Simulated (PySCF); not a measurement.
Gas-phase reaction: 4 CH₃I + 3 CH₂CF₂ = 2 I₂ + 2 C₄H₈ (1-butene) + 2 CHF₃

Method: PySCF energies plus ideal-gas RRHO corrections (1 bar). † marks an energy on the PBE0/def2-TZVP geometry and frequencies; other levels use their own. MP2 freezes the core. All species are closed-shell singlets. I: scalar-relativistic def2 core potential, no spin-orbit coupling. MP2 isn't extrapolated to the basis-set limit.

| level | ΔH°(298 K), kJ |
|---|---|
| BLYP/def2-TZVP† | -200 |
| HF/def2-TZVP† | [?] |
| M06-2X/def2-TZVP† | -262 |
| MP2/def2-SVP† | -302 |
| MP2/def2-TZVPP† | [?] |
| PBE/def2-SVP | -243 |
| PBE0/def2-QZVP† | -258 |
| r2SCAN/def2-TZVP† | [?] |
| LDA/def2-TZVP† | -272 |
| ωB97M-V/def2-TZVP† | -255 |
| ωB97X-V/def2-TZVP† | [?] |

Problem. What belongs in the gaps?

Solution. 
- HF/def2-TZVP†, ΔH°(298 K), kJ: -269
- MP2/def2-TZVPP†, ΔH°(298 K), kJ: -248
- r2SCAN/def2-TZVP†, ΔH°(298 K), kJ: -241
- ωB97X-V/def2-TZVP†, ΔH°(298 K), kJ: -262
